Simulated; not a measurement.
Reactions of CH₅ClGeO₂ (`[CH3][Ge]([OH])([OH])[Cl]`).

Calculated with an electronic-structure code (gas phase, PBE0-D4/def2-TZVP geometries, no zero-point term in ΔE). CBS: MP2 limit from def2 TZ/QZ plus the TZ coupled-cluster correction, frozen cores. This one scheme is used for every species. def2 core potentials past Kr. For Br, Ge, Sn outer-core shells are correlated without core-valence functions, which leaves a few kJ/mol of doubt a bond. Scalar relativity is left out up to krypton. Each species was taken in one conformer, which may not be the lowest.

Problem. Order these by ΔE at CCSD(T)/CBS, lowest first. (Best estimate.)
A. `[CH3][Ge]([OH])([OH])[Cl]` + `BF` → `CBF` + `[OH][GeH]([OH])[Cl]`
B. `[CH3][Ge]([OH])([OH])[Cl]` + `C[CH]([SiH3])[SnH3]` → `[CH3][Ge]([OH])([OH])[SiH3]` + `C[CH](Cl)[SnH3]`
C. `[CH3][Ge]([OH])([OH])[Cl]` + `NB(F)Br` → `[CH3][Ge]([OH])([OH])[F]` + `NB(Cl)Br`
D. `[CH3][Ge]([OH])([OH])[Cl]` + `OCCCCl` → `[OH][Ge]([OH])([Cl])[Cl]` + `CCCCO`
E. `[CH3][Ge]([OH])([OH])[Cl]` + `O[SiH](Cl)[GeH3]` → `[CH3][Ge]([OH])([OH])[GeH3]` + `O[SiH](Cl)Cl`
F. `[CH3][Ge]([OH])([OH])[Cl]` + `F[Si]S` → `[OH][Ge]([OH])([SH])[Cl]` + `C[Si]F`
G. `[CH3][Ge]([OH])([OH])[Cl]` + `C[SiH2]N[SiH3]` → `C[SiH2]N(C)[SiH3]` + `[OH][GeH]([OH])[Cl]`

Solution. D (-0.75 eV), E (-0.29 eV), A (-0.04 eV), C (+0.55 eV), F (+0.74 eV), G (+0.98 eV), B (+1.47 eV).

Largest T1 diagnostic: 0.015, for `F[Si]S`.

Wall times of runs on species here: PBE0-D4/def2-TZVP vibrational analysis (14 runs), 2.1 s to 3.7 min each. They ran on 2 to 4 threads of various AMD EPYC, Arm Neoverse and Intel Xeon processors (where recorded), plus one NVIDIA H100 GPU for one of the runs. Some shared hosts and GPUs; development build.
